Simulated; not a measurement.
The numbers below are computed, except where a source is named.
The niobium ion Nb2+, configuration [Kr] 4d3. Level of theory: scalar-relativistic Kohn-Sham, SCAN, spin-unpolarised, spherical densities, finite nucleus; meta-GGA in the generalised Kohn-Sham scheme; Fermi nuclear charge, rms radius 4.324 fm (a radial shooting solver on a logarithmic mesh with Libxc functionals).

Radial electron density D(r) = 4 pi r^2 rho(r):

| r (bohr) | D(r) (e/bohr) |
|---|---|
| 0.001398 | 1.398 |
| 0.001601 | 1.783 |
| 0.001834 | 2.267 |
| 0.002102 | 2.876 |
| 0.002408 | 3.635 |
| 0.002759 | 4.579 |
| 0.003161 | 5.743 |
| 0.003621 | 7.168 |
| 0.004148 | 8.899 |
| 0.004753 | 10.98 |
| 0.005445 | 13.45 |
| 0.006239 | 16.33 |
| 0.007147 | 19.65 |
| 0.008189 | 23.40 |
| 0.009382 | 27.52 |
| 0.01075 | 31.91 |
| 0.01231 | 36.43 |
| 0.01411 | 40.84 |
| 0.01616 | 44.89 |
| 0.01852 | 48.24 |
| 0.02122 | 50.58 |
| 0.02431 | 51.69 |
| 0.02785 | 51.44 |
| 0.0319 | 49.98 |
| 0.03655 | 47.72 |
| 0.04188 | 45.36 |
| 0.04798 | 43.80 |
| 0.05497 | 43.88 |
| 0.06298 | 46.13 |
| 0.07215 | 50.44 |
| 0.08266 | 55.91 |
| 0.0947 | 60.93 |
| 0.1085 | 63.61 |
| 0.1243 | 62.56 |
| 0.1424 | 57.65 |
| 0.1632 | 50.33 |
| 0.1869 | 43.33 |
| 0.2142 | 39.32 |
| 0.2454 | 39.58 |
| 0.2811 | 43.10 |
| 0.3221 | 47.00 |
| 0.369 | 47.83 |
| 0.4227 | 43.77 |
| 0.4843 | 35.51 |
| 0.5549 | 25.69 |
| 0.6357 | 17.39 |
| 0.7283 | 12.35 |
| 0.8344 | 10.48 |
| 0.956 | 10.36 |
| 1.095 | 10.34 |
| 1.255 | 9.451 |
| 1.438 | 7.675 |
| 1.647 | 5.535 |
| 1.887 | 3.598 |
| 2.162 | 2.152 |
| 2.477 | 1.202 |
| 2.838 | 0.6359 |
| 3.251 | 0.3164 |
| 3.725 | 0.1437 |
| 4.267 | 0.05726 |
| 4.889 | 0.01924 |
| 5.601 | 0.005259 |
| 6.417 | 0.001130 |

D(r) has 4 maxima, at r = 0.0253, 0.112, 0.355, 1.03 bohr, and minima at 0.0511, 0.226, 0.904 bohr, inside which lie 2.04, 11.05, 29.41 electrons.

The calculation behind this took 0.09 s on one thread (processor not recorded).
